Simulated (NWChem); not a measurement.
Molecule: CH$_{7}$BO; SMILES of its parts B.CO

```xyz
10

B     -0.2529     1.4044    -0.0005
H     -0.8804     1.3462    -1.0519
H     -0.9459     1.4122     1.0021
H      0.6656     2.2067    -0.0014
C     -0.2721    -1.2030    -0.0037
O      0.5362    -0.0336     0.0871
H     -0.8357    -1.2151    -0.9488
H     -0.9762    -1.1566     0.8348
H      0.3631    -2.0948     0.0901
H      1.2175    -0.0331    -0.5972
```
Atoms are numbered in this order, from 1.

Results from NWChem. Structure relaxed at the PBE0/def2-SVP level. Ions are spin-unrestricted doublets at the neutral geometry; other ion states weren't tried. Functional: LC-ωPBE (HJS hole) with def2-SVP; rows give the range parameter ω in 1/bohr.

For range parameter (1/bohr) 0.60:

- −ε(HOMO) (eV) = 11.44

Q: What are these values for range parameter (1/bohr) 0.80?

A: 
| Quantity | Value |
|---|---|
| −ε(HOMO) (eV) | 11.81 |
